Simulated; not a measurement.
Species: Nb+. Configuration: [Ar] 3d10 4p6 4d4 5p2 (not the ground configuration).

Method: scalar-relativistic Kohn-Sham, PBEsol, spin-polarised, spherical densities, point nucleus; open shells are filled with parallel spins first (spin-orbit coupling, left out, can overturn this in heavy ions); computed with a radial shooting solver on a logarithmic mesh with Libxc functionals.

Energy parts (eV):
| part | energy |
|---|---|
| total | -103749.018 |
| kinetic | 106813.300 |
| electron-nucleus | -249215.445 |
| Hartree | 41804.194 |
| exchange-correlation | -3151.068 |

Orbitals (lengths in bohr, moments of r in powers of bohr):
| orbital | occ. | eigenvalue (eV) | <r> | <1/r> | <r^4> |
|---|---|---|---|---|---|
| 1s up | 1 | -18821.47 | 0.03611 | 42.38 | 7.998e-06 |
| 1s down | 1 | -18821.44 | 0.03611 | 42.38 | 7.998e-06 |
| 2s up | 1 | -2653.302 | 0.1581 | 9.521 | 0.001495 |
| 2s down | 1 | -2652.772 | 0.1581 | 9.522 | 0.001495 |
| 2p up | 3 | -2372.253 | 0.1378 | 9.270 | 0.001072 |
| 2p down | 3 | -2371.834 | 0.1378 | 9.271 | 0.001072 |
| 3s up | 1 | -462.0126 | 0.4433 | 3.252 | 0.07873 |
| 3s down | 1 | -461.6581 | 0.4432 | 3.252 | 0.07855 |
| 3p up | 3 | -370.1536 | 0.4457 | 3.092 | 0.08758 |
| 3p down | 3 | -369.7566 | 0.4455 | 3.092 | 0.08725 |
| 3d up | 5 | -219.8898 | 0.4324 | 2.857 | 0.09915 |
| 3d down | 5 | -219.3248 | 0.4320 | 2.858 | 0.09825 |
| 4s up | 0 | -78.9590 | 1.134 | 1.200 | 3.169 |
| 4s down | 0 | -75.9389 | 1.127 | 1.210 | 3.101 |
| 4p up | 3 | -54.2589 | 1.253 | 1.071 | 5.002 |
| 4p down | 3 | -51.0102 | 1.245 | 1.080 | 4.907 |
| 4d up | 4 | -19.3850 | 1.684 | 0.7852 | 20.23 |
| 4d down | 0 | -15.8758 | 1.686 | 0.7877 | 20.60 |
| 5p up | 2 | -9.2883 | 3.536 | 0.3627 | 300.1 |

The highest occupied level is 5p up at -9.288 eV. The configuration is held as typed, so some empty levels lie below it. Summed over all electrons, <r^2> = 56.59 bohr^2, which gives a Langevin (diamagnetic) susceptibility term of -44.8 x 10^-6 cm^3/mol.

The run behind this took 0.21 s of wall time on one thread (processor not recorded).
